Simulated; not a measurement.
Results of a calculation; reference values are marked as such.
All-electron atom: the astatine ion At3+ in [Hg] 6p2 (the NIST ground configuration).

Level of theory: scalar-relativistic Kohn-Sham, SOGGA, spin-polarised, spherical densities, finite nucleus; open shells are filled with parallel spins first (spin-orbit coupling, left out, can overturn this in heavy ions); Fermi nuclear charge, rms radius 5.5391 fm (a radial shooting solver on a logarithmic mesh with Libxc functionals).

Energy parts (eV):
part                       energy
total                  -621815.52
kinetic                 709829.03
electron-nucleus      -1555354.81
Hartree                 234691.71
exchange-correlation    -10981.44

Orbitals (lengths in bohr, moments of r in powers of bohr; <r^-3> diverges for s and p1/2; r(max) is where P^2 peaks; r(90%) holds 90 % of the orbital's charge):
\begin{tabular}{lrrrrr}
orbital & occ. & eigenvalue (eV) & r(90%) & <r^-3> & r(max) \\ \hline
1s up & 1 & -95855.30 & 0.0281 & - & 0.009306 \\
1s down & 1 & -95855.25 & 0.0281 & - & 0.009306 \\
2s up & 1 & -17404.58 & 0.100 & - & 0.05435 \\
2s down & 1 & -17404.56 & 0.100 & - & 0.05435 \\
2p up & 3 & -14815.91 & 0.0961 & 34160 & 0.04556 \\
2p down & 3 & -14815.87 & 0.0961 & 34160 & 0.04556 \\
3s up & 1 & -4269.389 & 0.244 & - & 0.1533 \\
3s down & 1 & -4269.359 & 0.244 & - & 0.1533 \\
3p up & 3 & -3534.562 & 0.252 & 8033 & 0.1542 \\
3p down & 3 & -3534.528 & 0.252 & 8033 & 0.1542 \\
3d up & 5 & -2817.176 & 0.237 & 952.3 & 0.1257 \\
3d down & 5 & -2817.145 & 0.237 & 952.3 & 0.1257 \\
4s up & 1 & -1028.313 & 0.520 & - & 0.3435 \\
4s down & 1 & -1028.263 & 0.520 & - & 0.3435 \\
4p up & 3 & -787.5147 & 0.562 & 2018 & 0.3637 \\
4p down & 3 & -787.4614 & 0.562 & 2018 & 0.3637 \\
4d up & 5 & -518.8393 & 0.604 & 213.7 & 0.3685 \\
4d down & 5 & -518.7798 & 0.604 & 213.7 & 0.3685 \\
4f up & 7 & -224.8334 & 0.657 & 45.00 & 0.3274 \\
4f down & 7 & -224.7675 & 0.657 & 45.01 & 0.3274 \\
5s up & 1 & -216.5171 & 1.12 & - & 0.7359 \\
5s down & 1 & -216.3784 & 1.12 & - & 0.7360 \\
5p up & 3 & -146.9516 & 1.28 & 410.5 & 0.8193 \\
5p down & 3 & -146.8028 & 1.28 & 410.8 & 0.8194 \\
5d up & 5 & -69.6478 & 1.66 & 31.15 & 0.9644 \\
5d down & 5 & -69.2886 & 1.64 & 31.49 & 0.9635 \\
6s up & 1 & -47.9468 & 2.63 & - & 1.684 \\
6s down & 1 & -46.2891 & 2.62 & - & 1.666 \\
6p up & 2 & -33.0659 & 3.21 & 57.92 & 2.027 \\
6p down & 0 & -31.1221 & 3.23 & 58.80 & 2.010 \\
\end{tabular}

The highest occupied level is 6p up at -33.066 eV. For comparison, the ionisation energy in NIST's Atomic Spectra Database is 39.650 eV (semi-empirical). In exact Kohn-Sham theory the highest level is minus the ionisation energy, but local and semilocal functionals leave it too shallow, through self-interaction and a potential that decays too fast; potentials with the right tail come closer. Spin moment in Bohr magnetons: 2. The density falls to 0.001 e/bohr^3 at r = 3.75 bohr. Summed over all electrons, <r^2> = 46.54 bohr^2, which gives a Langevin (diamagnetic) susceptibility term of -36.9 x 10^-6 cm^3/mol.

Cost: the calculation behind this took 0.4 s (wall time) on one thread of Arm Neoverse N1. The host was shared with other jobs, which can slow a run.
